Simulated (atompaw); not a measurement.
# Pseudopotential generation for Mn: PAW (atompaw), PBE, scalar-relativistic.

atompaw 4.2.0.5 input, output lines left out:

```
Mn 25
GGA-PBE scalarrelativistic loggrid 1500 logderivrange -8 5 326
4 4 3 0 0 0
4 1 0
3 2 5
0 0 0
c
c
v
v
c
v
v
v
2
1.85 1.45 1.30 1.40
n
n
y
0.8
n
custom rrkj gramschmidtortho sinc
bessel
1.25
1.60
1.30
1.85
1.85
1.85
```

Does the generator finish with these settings?

Yes, a potential is produced.

Estimate the cutoffs (Ry, on a coarse ladder) from which the occupation-weighted sum of valence levels, in a spherical-Bessel basis at the reference potential, stays within 10 and 1 mRy of its value at 400 Ry.

50 Ry and 90 Ry.

What does a ghost test show?

No extra level below or beside the all-electron valence levels (s, p, d, f tested).

Is the overlap operator S = 1 + Σ q|β⟩⟨β| positive definite (Bessel basis up to 400 Ry)?

Barely: its lowest eigenvalue is 0.007 (p channel).

Which valence shell sets the plane-wave cutoff?

3p: its level needs 55 Ry to come within 1 mRy, against 40 Ry for 4s.

Timing: the atompaw run behind this took 12 s of wall time on one thread (processor not recorded).
